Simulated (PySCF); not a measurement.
Cyclo-(Cl2SnNMe)2, C2H6Cl4N2Sn2.
Bonds: Sn1–Cl2, Sn1–Cl3, Sn1–N4, Sn1–N9, N4–C5, N4–Sn6, Sn6–Cl7, Sn6–Cl8, Sn6–N9, N9–C10. Hydrogens: H11, H12, H13 on C5; H14, H15, H16 on C10.

Level of theory: PBE0-D3(BJ)/def2-SVP geometry optimisation, gas phase, def2 core potentials past Kr in PySCF 2.14.0.

Question: List the bond lengths, angles and torsions at this level.

Answer: 
```tsv
bond	length (pm)
Sn1–Cl2 and 3 like bonds	233.1
Sn1–N4 and 3 like bonds	202.9
N4–C5, N9–C10	144.3
C5–H11 and 5 like bonds	110.3
```

Bonds in one row agree within 1 pm and their mean is given. A selection of angles:
```tsv
angle	degrees
Cl2–Sn1–Cl3	103.8
Cl2–Sn1–N4	118.5
Cl2–Sn1–N9	117.9
Cl3–Sn1–N4	116.0
N4–Sn1–N9	84.2
Sn1–N4–C5	132.1
Sn1–N4–Sn6	95.8
```

Torsions: Cl2–Sn1–N4–C5 59° (synclinal); Cl2–Sn1–N9–Sn6 116° (anticlinal); Sn1–N4–Sn6–Cl7 -120° (anticlinal); N4–Sn6–N9–Sn1 3° (synperiplanar).

N4 (nitrogen bonded to C and 2 Sn) is planar (angles 132.1°, 131.9° and 95.8°, sum 359.8°, 0.05 Å off the plane of its three neighbours). Sn1 (tin bonded to 2 Cl and 2 N) has angles from 84.2° to 118.5°. All 4 N–Sn bonds measure 2.028 to 2.029 Å.

Point group: near C2v, missed by 0.14 Å at most; the miss may be what the optimiser left on a soft mode (Cs holds within 0.08 Å). PBE0-D3(BJ)/def2-SVP frequencies: not computed here. One conformer, not necessarily the lowest.

Hardware: one thread of an AMD EPYC, no GPU, on a shared host. Cost: 20 min wall, 1.3 GiB resident at most. This is the geometry optimisation.
